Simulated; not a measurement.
Start from `NCN[SiH2]N` and change one atom or group to get `NCNCN`.

PBE0-D4/def2-TZVP geometries, multiplicity 1. Each molecule was computed in one conformer, which needn't be the lowest.

| property | `NCN[SiH2]N` |
| --- | --- |
| size of the dipole moment (PBE/def2-TZVPP) / D | 1.80 |
| LUMO energy (PBE/def2-TZVPP) / eV | -0.05 |
| HOMO energy (PBE0/def2-TZVPP) / eV | -6.62 |
| HOMO–LUMO gap (B3LYP/def2-TZVPP) / eV | 6.86 |
| HOMO–LUMO gap (PBE/def2-TZVPP) / eV | 5.19 |
| LUMO energy (PBE0/def2-TZVPP) / eV | 0.76 |

(1) What does the change do to each property? (Estimate.)

Results:

(1) The program gave:
| property | `NCNCN` | shift |
| --- | --- | --- |
| size of the dipole moment (PBE/def2-TZVPP) / D | 1.84 | 0.04 |
| LUMO energy (PBE/def2-TZVPP) / eV | 0.06 | 0.11 |
| HOMO energy (PBE0/def2-TZVPP) / eV | -6.67 | -0.05 |
| HOMO–LUMO gap (B3LYP/def2-TZVPP) / eV | 6.98 | 0.12 |
| HOMO–LUMO gap (PBE/def2-TZVPP) / eV | 5.30 | 0.11 |
| LUMO energy (PBE0/def2-TZVPP) / eV | 0.88 | 0.12 |

With PBE0 the HOMO falls by 0.05 eV and the LUMO rises by 0.12 eV, so the gap widens by about 0.17 eV. PBE moves the HOMO by 0.01 eV and ωB97M-V by -0.08 eV. Dipoles are sizes alone; their direction can turn.

B3LYP here is the variant with VWN-RPA as its local correlation; programs differ in this.

Positive LUMOs are unbound, so they and the gaps depend on the basis.

Wall times of runs on species here (14 atoms): PBE0-D4/def2-TZVPP single point (2 runs), 2.9 to 3 s each; B97M-V/def2-TZVPP single point, 11 s; wB97M-V/def2-TZVPP single point (2 runs), 11 to 12 s each; PBE0-D4/def2-TZVP relaxation (2 runs), 28 to 35 s each; PBE0-D4/def2-TZVP vibrational analysis, 3.4 min. They ran on 4 threads of Arm Neoverse V1 or Arm Neoverse V2 (where recorded). Some hosts were shared, and the program was a development build.
